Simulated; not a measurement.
Values are calculated unless marked as measured or tabulated.
Q: Valence configurations of Pu3+ (all share [Rn]). Level of theory: scalar-relativistic Kohn-Sham, LDA (Slater exchange, Perdew-Wang correlation), spin-unpolarised, spherical densities, point nucleus (a radial shooting solver on a logarithmic mesh with Libxc functionals). Order these by energy: 5f5; 5f3 7s2; 5f3 6d2; 5f4 7p1; 5f2.5 6d0.5 7s2; 5f4.5 6d0.5; 5f2 7s2 7p1; 5f4 7s1; 5f3 7p2; 5f4 6d1.

A: From the lowest, in eV above it: 5f5 0.000; 5f4.5 6d0.5 3.115; 5f4 6d1 6.824; 5f4 7s1 7.664; 5f4 7p1 14.455; 5f3 6d2 16.156; 5f3 7s2 19.383; 5f2.5 6d0.5 7s2 25.714; 5f3 7p2 34.111; 5f2 7s2 7p1 43.568. NIST lists [Rn] 5f5 as the ground configuration; this level of theory agrees among the configurations tried. The energies are those of spherical spin-averaged densities, not of single terms.

Time and hardware: 10 timed runs behind this took 0.15 to 0.18 s of wall time each (median 0.16 s), on one thread (processor not recorded).
